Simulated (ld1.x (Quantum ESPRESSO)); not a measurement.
Cm: PAW pseudisation with PBE, scalar-relativistic reference atom.

| Property | Result |
| --- | --- |
| Element | curium |
| Generator | ld1.x (Quantum ESPRESSO) 7.5 |
| Type | PAW |
| Functional | PBE |
| Relativity | scalar-relativistic |
| Frozen core | [Xe] 4f14 5d10 |
| Valence charge | 18 |
| Reference configuration | 5f7 6s2 6p6 6d1.5 7s1.5 7p0 |
| Partial waves | 6s (bound): rcut 2.05, rcutus 2.15 bohr; 7s (bound): rcut 2.05, rcutus 2.15 bohr; 6p (bound): rcut 2.30, rcutus 2.85 bohr; 7p (bound, empty): rcut 2.30, rcutus 2.85 bohr; 6d (bound): rcut 2.45, rcutus 3.25 bohr; 6d channel at 0.65 Ry: rcut 2.45, rcutus 3.25 bohr; 5f (bound): rcut 1.10, rcutus 1.50 bohr; 5f channel at 0.8 Ry: rcut 1.10, rcutus 1.50 bohr |
| Local potential | all-electron potential smoothed inside 3.20 bohr (lloc = -2) |
| Core correction | Bessel-smoothed model core inside 0.85 bohr |
| Augmentation charge | GAUSS, radius 1.00 bohr |

Poles of the logarithmic derivatives, all-electron (AE) and pseudo (PS). s: poles at 0.9 (AE) and 0.9 (PS) Ry. p: poles at -1.8, 2.2 (AE) and -1.8, 2.1 (PS) Ry. d: poles at 0.3, 4.2 (AE) and 0.3, 4.1 (PS) Ry. f: poles at -0.4, 2.6 (AE) and -0.4, 2.6 (PS) Ry. Test radius 3.55 bohr.

- Cutoffs needed: 80 Ry and 140 Ry (the cutoffs (Ry, on a coarse ladder) from which the occupation-weighted sum of valence levels, in a spherical-Bessel basis at the reference potential, stays within 10 and 1 mRy of its value at 400 Ry)
- Ghost test: no extra level below or beside the all-electron valence levels (s, p, d, f tested) (spherical-Bessel basis up to 400 Ry, 20 bohr box)
- Configuration tests: test run stopped at test 1 of 7 (negative rho)
- Lowest eigenvalue of the overlap operator: 0.07 (p channel)

Cost: the run behind this took 2.2 s (wall time) on one thread (processor not recorded).
